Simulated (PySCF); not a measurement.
**The second ionisation energy along the halogens**

Calculated with PySCF 2.14 from differences of total energies of unrestricted determinants, without spin-orbit coupling. Values in eV. The last column holds reference values (NIST; (s) semi-empirical, (t) theoretical, else measured). Unmarked ones compare directly (S terms, centres of terms, or small fine structure); those marked * lie between the lowest fine-structure levels and include a spin-orbit shift.

```tsv
element	configurations	UHF	LDA	PBE0	r2SCAN	MP2 (valence)	SCS-MP2 (valence and next inner shell)	reference
F (aug-cc-pCVTZ-DK with one added diffuse shell each of s, p, d, f type, spin-free X2C)	[He] 2s2 2p4 → [He] 2s2 2p3	33.368	35.251	35.241	35.102	34.619	34.742	34.950
Cl (aug-cc-pCVTZ-DK with one added diffuse shell each of s, p, d, f type, spin-free X2C)	[Ne] 3s2 3p4 → [Ne] 3s2 3p3	22.573	23.960	23.832	23.798	23.366	23.469	23.771
I (aug-cc-pwCVTZ-DK3 with one added diffuse shell each of s, p, d, f type, spin-free X2C)	[Kr] 4d10 5s2 5p4 → [Kr] 4d10 5s2 5p3	17.675	19.052	18.753	18.753	18.328	18.512	18.750
At (aug-cc-pwCVTZ-DK3 with one added diffuse shell each of s, d, f type, spin-free X2C)	[Xe] 4f14 5d10 6s2 6p4 → [Xe] 4f14 5d10 6s2 6p3	16.658	18.094	17.746	17.686	17.312	17.533	17.88 ± 0.02 (s) *
```

```
                                method  elements  mean error (eV)  mean absolute error (eV)  largest error (eV)
                                   UHF         3           -1.285                     1.285              -1.582
                                   LDA         3            0.264                     0.264               0.302
                                  PBE0         3            0.119                     0.119               0.291
                                r2SCAN         3            0.061                     0.061               0.152
                         MP2 (valence)         3           -0.386                     0.386              -0.421
SCS-MP2 (valence and next inner shell)         3           -0.249                     0.249              -0.302
```

For At a determinant mixes LS terms or the coupling is close to jj, so these rows are model values.

Errors include the incompleteness of the basis and the frozen core.

"Valence" correlates the outer s and p shells and, in groups 3 to 12 and the f block, the outer d or f shell, open or full, or the next shell where the ion has no valence electron left; the wider scheme adds the next inner shell.
